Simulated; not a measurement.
Exchange energies: the exact (Fock) value of the Kohn-Sham orbitals and density-functional approximations, as 100 (|E| - |E exact|)/|E exact|, negative where the magnitude is too small. Species: Am [Rn] 5f7 7s2; Cn [Rn] 5f14 6d10 7s2. Calculated with a radial shooting solver on a logarithmic mesh with Libxc functionals: non-relativistic Kohn-Sham, LDA (Slater exchange, Perdew-Wang correlation), spin-polarised, spherical densities, point nucleus. Every spin shell is full or empty, so the densities are truly spherical. Functionals are evaluated on that one density, not self-consistently.

functional,Am,Cn
exact (hartree),-454.658,-595.151
LDA,-3.50,-3.28
PBE,-0.32,-0.35
revPBE,-0.25,-0.29
WC,-0.56,-0.56
EV93,-0.54,-0.61
APBE,+0.22,+0.16
TPSS,-0.46,-0.52
SCAN,+0.02,-0.06
MS2,-0.66,-0.70

Timing: of two timed runs behind this, the shorter took 0.32 s of wall time and the longer 0.33 s, on one thread (processor not recorded).
